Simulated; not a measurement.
The gradient vanishes at this geometry of [Al(Me)F]+.

```xyz
6

Al    -0.0051    -0.9653     0.6762
C      0.0031     0.5929    -0.4153
H     -0.7274     1.3048    -0.0217
H     -0.2622     0.3104    -1.4376
H      1.0036     1.0335    -0.3959
F     -0.0120    -2.2763     1.5943
```
Charge +1, spin multiplicity 1.

Question: A frequency calculation with PBE0/def2-TZVP, unrestricted follows. What does it show?

Answer: Minimum. Modes (cm⁻¹): 151, 151, 587, 744, 744, 1010, 1214, 1407, 1407, 3047, 3152, 3152. No other multiplicity that converged ends lower. At this point <S²> = 0.00.
